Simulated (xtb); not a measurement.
xtb input (GFN2-xTB):

```bash
xtb mol.xyz --gfn 2 --sp --chrg 1 --uhf 1
```
mol.xyz:
```
2

B     -0.00000000    -0.00000000    -1.23654853
Cl     0.00000000     0.00000000     0.36369074
```

Output:

```
-----------------------------------------------------------
     |                   =====================                   |
     |                           x T B                           |
     |                   =====================                   |
     |                         S. Grimme                         |
     |          Mulliken Center for Theoretical Chemistry        |
     |                    University of Bonn                     |
      -----------------------------------------------------------

   xtb is free software: you can redistribute it and/or modify it under
   the terms of the GNU Lesser General Public License as published by
   the Free Software Foundation, either version 3 of the License, or
   (at your option) any later version.

   xtb is distributed in the hope that it will be useful,
   but WITHOUT ANY WARRANTY; without even the implied warranty of
   MERCHANTABILITY or FITNESS FOR A PARTICULAR PURPOSE.  See the
   GNU Lesser General Public License for more details.

   Cite this work as:
   * C. Bannwarth, E. Caldeweyher, S. Ehlert, A. Hansen, P. Pracht,
     J. Seibert, S. Spicher, S. Grimme, WIREs Comput. Mol. Sci., 2020, 11,
     e01493. DOI: 10.1002/wcms.1493

   for GFN2-xTB:
   * C. Bannwarth, S. Ehlert and S. Grimme., J. Chem. Theory Comput., 2019,
     15, 1652-1671. DOI: 10.1021/acs.jctc.8b01176
   for GFN1-xTB:
   * S. Grimme, C. Bannwarth, P. Shushkov, J. Chem. Theory Comput., 2017,
     13, 1989-2009. DOI: 10.1021/acs.jctc.7b00118
   for GFN0-xTB:
   * P. Pracht, E. Caldeweyher, S. Ehlert, S. Grimme, ChemRxiv, 2019, preprint.
     DOI: 10.26434/chemrxiv.8326202.v1
   for GFN-FF:
   * S. Spicher and S. Grimme, Angew. Chem. Int. Ed., 2020, 59, 15665-15673.
     DOI: 10.1002/anie.202004239

   for ALPB and GBSA implicit solvation:
   * S. Ehlert, M. Stahn, S. Spicher, S. Grimme, J. Chem. Theory Comput.,
     2021, 17, 4250-4261. DOI: 10.1021/acs.jctc.1c00471

   for ddCOSMO and CPCM-X implicit solvation:
   * M. Stahn, S. Ehlert, S. Grimme, J. Phys. Chem. A,
     2023, XX, XXXX-XXXX. DOI: 10.1021/acs.jpca.3c04382

   for DFT-D4:
   * E. Caldeweyher, C. Bannwarth and S. Grimme, J. Chem. Phys., 2017,
     147, 034112. DOI: 10.1063/1.4993215
   * E. Caldeweyher, S. Ehlert, A. Hansen, H. Neugebauer, S. Spicher,
     C. Bannwarth and S. Grimme, J. Chem. Phys., 2019, 150, 154122.
     DOI: 10.1063/1.5090222
   * E. Caldeweyher, J.-M. Mewes, S. Ehlert and S. Grimme, Phys. Chem. Chem. Phys.
     2020, 22, 8499-8512. DOI: 10.1039/D0CP00502A

   for sTDA-xTB:
   * S. Grimme and C. Bannwarth, J. Chem. Phys., 2016, 145, 054103.
     DOI: 10.1063/1.4959605

   in the mass-spec context:
   * V. Asgeirsson, C. Bauer and S. Grimme, Chem. Sci., 2017, 8, 4879.
     DOI: 10.1039/c7sc00601b
   * J. Koopman and S. Grimme, ACS Omega 2019, 4, 12, 15120-15133.
     DOI: 10.1021/acsomega.9b02011

   for metadynamics refer to:
   * S. Grimme, J. Chem. Theory Comput., 2019, 155, 2847-2862
     DOI: 10.1021/acs.jctc.9b00143

   for SPH calculations refer to:
   * S. Spicher and S. Grimme, J. Chem. Theory Comput., 2021, 17, 1701-1714
     DOI: 10.1021/acs.jctc.0c01306

   for ONIOM refer to:
   * C. Plett, A. Katbashev, S. Ehlert, S. Grimme, M. Bursch,
     Phys. Chem. Chem. Phys., 2023, 25, 17860-17868. DOI: 10.1039/D3CP02178E

   for DIPRO refer to:
   * J. Kohn, N. Gildemeister, S. Grimme, D. Fazzi, A. Hansen,
     J. Chem. Phys., 2023, just accepted.

   for PTB refer to:
   * S. Grimme, M. Mueller, A. Hansen, J. Chem. Phys., 2023, 158, 124111.
     DOI: 10.1063/5.0137838

   with help from (in alphabetical order)
   P. Atkinson, C. Bannwarth, F. Bohle, G. Brandenburg, E. Caldeweyher
   M. Checinski, S. Dohm, S. Ehlert, S. Ehrlich, I. Gerasimov, C. Hölzer
   A. Katbashev, J. Kohn, J. Koopman, C. Lavigne, S. Lehtola, F. März, M. Müller,
   F. Musil, H. Neugebauer, J. Pisarek, C. Plett, P. Pracht, F. Pultar,
   J. Seibert, P. Shushkov, S. Spicher, M. Stahn, M. Steiner, T. Strunk,
   J. Stückrath, T. Rose, and J. Unsleber

   ID    Z sym.   atoms
    1    5 B      1
    2   17 Cl     2

           -------------------------------------------------
          |                Calculation Setup                |
           -------------------------------------------------

           -------------------------------------------------
          |                 G F N 2 - x T B                 |
           -------------------------------------------------

        Reference                      10.1021/acs.jctc.8b01176
      * Hamiltonian:
        H0-scaling (s, p, d)           1.850000    2.230000    2.230000
        zeta-weighting                 0.500000
      * Dispersion:
        s8                             2.700000
        a1                             0.520000
        a2                             5.000000
        s9                             5.000000
      * Repulsion:
        kExp                           1.500000    1.000000
        rExp                           1.000000
      * Coulomb:
        alpha                          2.000000
        third order                    shell-resolved
        anisotropic                    true
        a3                             3.000000
        a5                             4.000000
        cn-shift                       1.200000
        cn-exp                         4.000000
        max-rad                        5.000000

          ...................................................
          :                      SETUP                      :
          :.................................................:
          :  # basis functions                  14          :
          :  # atomic orbitals                  13          :
          :  # shells                            5          :
          :  # electrons                         9          :
          :  max. iterations                   250          :
          :  Hamiltonian                  GFN2-xTB          :
          :  restarted?                      false          :
          :  GBSA solvation                  false          :
          :  PC potential                    false          :
          :  electronic temp.          300.0000000     K    :
          :  accuracy                    1.0000000          :
          :  -> integral cutoff          0.2500000E+02      :
          :  -> integral neglect         0.1000000E-07      :
          :  -> SCF convergence          0.1000000E-05 Eh   :
          :  -> wf. convergence          0.1000000E-03 e    :
          :  Broyden damping             0.4000000          :
          :  net charge                          1          :
          :  unpaired electrons                  1          :
          ...................................................

 iter      E             dE          RMSdq      gap      omega  full diag
   1     -3.8802005 -0.388020E+01  0.279E+01    3.34       0.0  T
   2     -4.5895030 -0.709302E+00  0.191E+01    1.19       1.0  T
   3     -5.0364429 -0.446940E+00  0.106E+01    2.21       1.0  T
   4     -5.1088441 -0.724013E-01  0.855E+00    2.35       1.0  T
   5     -5.1523408 -0.434967E-01  0.455E+00    2.69       1.0  T
   6     -5.1852452 -0.329044E-01  0.178E+00    2.93       1.0  T
   7     -5.1896946 -0.444937E-02  0.999E-01    2.90       1.0  T
   8     -5.1909470 -0.125238E-02  0.555E-01    2.86       1.0  T
   9     -5.1902960  0.651015E-03  0.747E-01    2.86       1.0  T
  10     -5.1913789 -0.108290E-02  0.142E-01    2.89       1.0  T
  11     -5.1914150 -0.361312E-04  0.184E-02    2.90       3.8  T
  12     -5.1914154 -0.386178E-06  0.506E-03    2.90      14.0  T
  13     -5.1914154  0.243568E-07  0.574E-03    2.90      12.3  T
  14     -5.1914154 -0.590825E-07  0.327E-04    2.90     216.3  T
  15     -5.1914154 -0.183453E-10  0.264E-04    2.90     267.5  T

   *** convergence criteria satisfied after 15 iterations ***

         #    Occupation            Energy/Eh            Energy/eV
      -------------------------------------------------------------
         1        2.0000           -1.3474917             -36.6671
         2        2.0000           -0.8471195             -23.0513
         3        2.0000           -0.8131845             -22.1279
         4        2.0000           -0.8131845             -22.1279
         5        1.0000           -0.7249307             -19.7264 (HOMO)
         6                         -0.6185327             -16.8311 (LUMO)
         7                         -0.6185327             -16.8311
         8                         -0.3498263              -9.5193
         9                         -0.3184966              -8.6667
        10                         -0.3184966              -8.6667
       ...                                ...                  ...
        13                          0.2198994               5.9838
      -------------------------------------------------------------
                  HL-Gap            0.1063980 Eh            2.8952 eV
             Fermi-level           -0.7203946 Eh          -19.6029 eV

 SCC (total)                   0 d,  0 h,  0 min,  0.003 sec
 SCC setup                      ...        0 min,  0.000 sec (  4.438%)
 Dispersion                     ...        0 min,  0.000 sec (  1.199%)
 classical contributions        ...        0 min,  0.000 sec (  0.848%)
 integral evaluation            ...        0 min,  0.000 sec ( 11.556%)
 iterations                     ...        0 min,  0.002 sec ( 64.689%)
 molecular gradient             ...        0 min,  0.000 sec ( 11.418%)
 printout                       ...        0 min,  0.000 sec (  5.316%)

         :::::::::::::::::::::::::::::::::::::::::::::::::::::
         ::                     SUMMARY                     ::
         :::::::::::::::::::::::::::::::::::::::::::::::::::::
         :: total energy              -5.173471668633 Eh    ::
         :: gradient norm              0.098137059208 Eh/a0 ::
         :: HOMO-LUMO gap              2.895237923652 eV    ::
         ::.................................................::
         :: SCC energy                -5.191415415515 Eh    ::
         :: -> isotropic ES            0.176018823939 Eh    ::
         :: -> anisotropic ES         -0.003881580990 Eh    ::
         :: -> anisotropic XC         -0.004552251801 Eh    ::
         :: -> dispersion             -0.000467618501 Eh    ::
         :: repulsion energy           0.017943746882 Eh    ::
         :: add. restraining           0.000000000000 Eh    ::
         :: total charge               1.000000000000 e     ::
         :::::::::::::::::::::::::::::::::::::::::::::::::::::

           -------------------------------------------------
          |                Property Printout                |
           -------------------------------------------------

    * Orbital Energies and Occupations

         #    Occupation            Energy/Eh            Energy/eV
      -------------------------------------------------------------
         1        2.0000           -1.3474917             -36.6671
         2        2.0000           -0.8471195             -23.0513
         3        2.0000           -0.8131845             -22.1279
         4        2.0000           -0.8131845             -22.1279
         5        1.0000           -0.7249307             -19.7264 (HOMO)
         6                         -0.6185327             -16.8311 (LUMO)
         7                         -0.6185327             -16.8311
         8                         -0.3498263              -9.5193
         9                         -0.3184966              -8.6667
        10                         -0.3184966              -8.6667
        11                         -0.2990424              -8.1374
        12                         -0.2990424              -8.1374
        13                          0.2198994               5.9838
Note: The following floating-point exceptions are signalling: IEEE_UNDERFLOW_FLAG IEEE_DENORMAL
normal termination of xtb
      -------------------------------------------------------------
                  HL-Gap            0.1063980 Eh            2.8952 eV
             Fermi-level           -0.7203946 Eh          -19.6029 eV

     #   Z          covCN         q      C6AA      α(0)
     1   5 B        0.825     0.507    45.651    14.216
     2  17 Cl       0.825     0.493    85.560    14.150

 Mol. C6AA /au·bohr⁶  :        251.142745
 Mol. C8AA /au·bohr⁸  :      10279.014392
 Mol. α(0) /au        :         28.365863

Wiberg/Mayer (AO) data.
largest (>0.10) Wiberg bond orders for each atom

 ---------------------------------------------------------------------------
     #   Z sym  total        # sym  WBO       # sym  WBO       # sym  WBO
 ---------------------------------------------------------------------------
     1   5 B    2.246 --     2 Cl   2.246
     2  17 Cl   2.246 --     1 B    2.246
 ---------------------------------------------------------------------------

Topologies differ in total number of bonds
Writing topology from bond orders to xtbtopo.mol

molecular dipole:
                 x           y           z       tot (Debye)
 q only:        0.000       0.000      -0.847
   full:       -0.000      -0.000      -0.508       1.291
molecular quadrupole (traceless):
                xx          xy          yy          xz          yz          zz
 q only:       -1.501       0.000      -1.501       0.000       0.000       3.002
  q+dip:       -1.992       0.000      -1.992       0.000      -0.000       3.984
   full:       -1.223      -0.000      -1.223       0.000      -0.000       2.446

           -------------------------------------------------
          | TOTAL ENERGY               -5.173471668633 Eh   |
          | GRADIENT NORM               0.098137059208 Eh/α |
          | HOMO-LUMO GAP               2.895237923652 eV   |
           -------------------------------------------------

------------------------------------------------------------------------
------------------------------------------------------------------------
 total:
 SCF:
```
